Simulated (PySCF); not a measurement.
C$_{3}$H$_{12}$AlN, triplet, geometry from GFN2-xTB (such geometries of metal compounds can be far from the true shape) (a higher spin typed on purpose: for a closed-shell molecule this is an excited state); BLYP/6-31G* (PySCF).

Input for PySCF:
```python
from pyscf import gto, scf, dft

mol = gto.Mole()
mol.atom = '''
    Al    0.813566    1.361639    0.786624
    H     2.217642    0.673080    0.374857
    H    -0.517168    1.226941    1.998833
    H     0.902724    0.521522    2.271996
    C     0.307018   -0.292106   -1.583129
    N    -0.222163   -0.292534   -0.230092
    C    -1.660441   -0.094873   -0.263998
    C     0.105930   -1.542597    0.429913
    H    -0.115123   -1.102721   -2.187605
    H     1.389559   -0.398474   -1.538947
    H     0.079775    0.664132   -2.055752
    H    -2.048645   -0.098386    0.753173
    H    -2.166000   -0.874479   -0.845660
    H    -1.875756    0.877798   -0.707868
    H    -0.276552   -2.409259   -0.121690
    H     1.189133   -1.616061    0.513502
    H    -0.315854   -1.540198    1.432973
'''
mol.basis = '6-31g*'
mol.charge = 0
mol.spin = 2
mol.verbose = 4
mol.build()

mf = dft.UKS(mol)
mf.xc = 'blyp'
mf.kernel()
```

It wrote (shortened):

```
PySCF version 2.14.0

[INPUT] verbose = 4
[INPUT] num. atoms = 17
[INPUT] num. electrons = 50
[INPUT] charge = 0
[INPUT] spin (= nelec alpha-beta = 2S) = 2
[INPUT] symmetry False subgroup None
[INPUT] Mole.unit = angstrom
[INPUT] Symbol           X                Y                Z      unit          X                Y                Z       unit  Magmom
[INPUT]  1 Al     0.813566000000   1.361639000000   0.786624000000 AA    1.537416924258   2.573124790527   1.486503923010 Bohr   0.0
[INPUT]  2 H      2.217642000000   0.673080000000   0.374857000000 AA    4.190736022333   1.271936859922   0.708377065876 Bohr   0.0
[INPUT]  3 H     -0.517168000000   1.226941000000   1.998833000000 AA   -0.977305880389   2.318582461000   3.777246938743 Bohr   0.0
[INPUT]  4 H      0.902724000000   0.521522000000   2.271996000000 AA    1.705901126072   0.985533747935   4.293450196107 Bohr   0.0
[INPUT]  5 C      0.307018000000  -0.292106000000  -1.583129000000 AA    0.580179935312  -0.552000339342  -2.991680229857 Bohr   0.0
[INPUT]  6 N     -0.222163000000  -0.292534000000  -0.230092000000 AA   -0.419827225012  -0.552809142124  -0.434810863453 Bohr   0.0
[INPUT]  7 C     -1.660441000000  -0.094873000000  -0.263998000000 AA   -3.137778735999  -0.179283986616  -0.498883917433 Bohr   0.0
[INPUT]  8 C      0.105930000000  -1.542597000000   0.429913000000 AA    0.200178688375  -2.915085850576   0.812417827390 Bohr   0.0
[INPUT]  9 H     -0.115123000000  -1.102721000000  -2.187605000000 AA   -0.217550940638  -2.083840681807  -4.133974318729 Bohr   0.0
[INPUT] 10 H      1.389559000000  -0.398474000000  -1.538947000000 AA    2.625885943925  -0.753006727760  -2.908188350221 Bohr   0.0
[INPUT] 11 H      0.079775000000   0.664132000000  -2.055752000000 AA    0.150752901587   1.255027590560  -3.884808260027 Bohr   0.0
[INPUT] 12 H     -2.048645000000  -0.098386000000   0.753173000000 AA   -3.871377976460  -0.185922594491   1.423290694417 Bohr   0.0
[INPUT] 13 H     -2.166000000000  -0.874479000000  -0.845660000000 AA   -4.093146785808  -1.652525811684  -1.598065794500 Bohr   0.0
[INPUT] 14 H     -1.875756000000   0.877798000000  -0.707868000000 AA   -3.544665116510   1.658797812691  -1.337676652344 Bohr   0.0
[INPUT] 15 H     -0.276552000000  -2.409259000000  -0.121690000000 AA   -0.522607539201  -4.552839673143  -0.229960772098 Bohr   0.0
[INPUT] 16 H      1.189133000000  -1.616061000000   0.513502000000 AA    2.247135695682  -3.053912690591   0.970378144416 Bohr   0.0
[INPUT] 17 H     -0.315854000000  -1.540198000000   1.432973000000 AA   -0.596877555348  -2.910552397603   2.707926513896 Bohr   0.0

nuclear repulsion = 250.48904844665
number of shells = 56
number of NR pGTOs = 207
number of NR cGTOs = 98
basis = 6-31g*
ecp = {}

******** <class 'pyscf.dft.uks.UKS'> ********
method = UKS
initial guess = minao
damping factor = 0
level_shift factor = 0
DIIS = <class 'pyscf.scf.diis.CDIIS'>
diis_start_cycle = 1
diis_space = 8
diis_damp = 0
SCF conv_tol = 1e-09
SCF conv_tol_grad = None
SCF max_cycles = 50
direct_scf = True
direct_scf_tol = 1e-13
number electrons alpha = 26  beta = 24
XC library pyscf.dft.libxc version 7.1.2
    S. Lehtola, C. Steigemann, M. J. T. Oliveira, and M. A. L. Marques,  SoftwareX 7, 1–5 (2018)
XC functionals = blyp
    A. D. Becke,  Phys. Rev. A 38, 3098 (1988)
    C. Lee, W. Yang, and R. G. Parr,  Phys. Rev. B 37, 785 (1988)
    B. Miehlich, A. Savin, H. Stoll, and H. Preuss,  Chem. Phys. Lett. 157, 200 (1989)
radial grids:
    Treutler-Ahlrichs [JCP 102, 346 (1995); DOI:10.1063/1.469408] (M4) radial grids

becke partition: Becke, JCP 88, 2547 (1988); DOI:10.1063/1.454033
pruning grids: <function nwchem_prune>
grids dens level: 3
symmetrized grids: False
atomic radii adjust function: <function treutler_atomic_radii_adjust>
small_rho_cutoff = 0
Set gradient conv threshold to 3.16228e-05
tot grids = 193136
init E= -418.483467809543

cycle= 1 E= -418.355861199094  delta_E= 0.128  |g|= 0.311  |ddm|= 2.47

cycle= 2 E= -418.318832260413  delta_E= 0.037  |g|= 0.409  |ddm|= 0.851

cycle= 3 E= -418.413952640241  delta_E= -0.0951  |g|= 0.0589  |ddm|= 0.499

cycle= 4 E= -418.415536943116  delta_E= -0.00158  |g|= 0.0311  |ddm|= 0.0967

cycle= 5 E= -418.4159258456  delta_E= -0.000389  |g|= 0.00768  |ddm|= 0.0289

cycle= 6 E= -418.415954285532  delta_E= -2.84e-05  |g|= 0.00171  |ddm|= 0.0104

cycle= 7 E= -418.41595607874  delta_E= -1.79e-06  |g|= 0.000553  |ddm|= 0.00307

cycle= 8 E= -418.415956245388  delta_E= -1.67e-07  |g|= 0.000272  |ddm|= 0.000889

cycle= 9 E= -418.415956284945  delta_E= -3.96e-08  |g|= 4.56e-05  |ddm|= 0.000304

cycle= 10 E= -418.415956286396  delta_E= -1.45e-09  |g|= 1.62e-05  |ddm|= 0.000115

cycle= 11 E= -418.415956286664  delta_E= -2.68e-10  |g|= 5.51e-06  |ddm|= 4.39e-05

Extra cycle  E= -418.41595628664  delta_E= 2.32e-11  |g|= 7.08e-06  |ddm|= 2.89e-05
converged SCF energy = -418.41595628664  <S^2> = 2.0044445  2S+1 = 3.0029615
```
